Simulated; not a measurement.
Input:
A basis named .json is the Basis Set Exchange file of that set.

Input:
```yaml
crystal:
  periodic: [false, false, false]
  atoms:
    - {symbol: C, position_ang: [-2.40009186, 0.05728622, -0.06659164]}
    - {symbol: C, position_ang: [-0.95260980, 0.43390224, -0.06128444]}
    - {symbol: C, position_ang: [0.02922467, -0.44731718, 0.03867013]}
    - {symbol: Cl, position_ang: [1.71324227, -0.00833146, 0.04477456]}
    - {symbol: H, position_ang: [-2.88467872, 0.38879317, -0.98896872]}
    - {symbol: H, position_ang: [-2.92968969, 0.53712876, 0.76092152]}
    - {symbol: H, position_ang: [-2.53611798, -1.02106386, 0.02131960]}
    - {symbol: H, position_ang: [-0.70748350, 1.48728067, -0.14427258]}
    - {symbol: H, position_ang: [-0.12628686, -1.51373158, 0.12506840]}
basis:
  gaussian:
    orbitals: aug-cc-pV_T+d_Z.json
    fitting: {mean_field: def2-universal-jkfit, correlation: aug-cc-pVTZ-RIFIT.json}
magnetization: {spin_polarized: true, initial_magnetization: 2}
correlation: {method: mp2, electrons: outside_noble_gas}
```

Task: Predict the final energy.

Result: -576.58835 Eh (RI-MP2/aug-cc-pV(T+d)Z). The basis has 308 functions.

This state (charge 0, triplet) is run at the relaxed geometry of the species with charge 0 and multiplicity 1, and is a spin state other than that species' own.
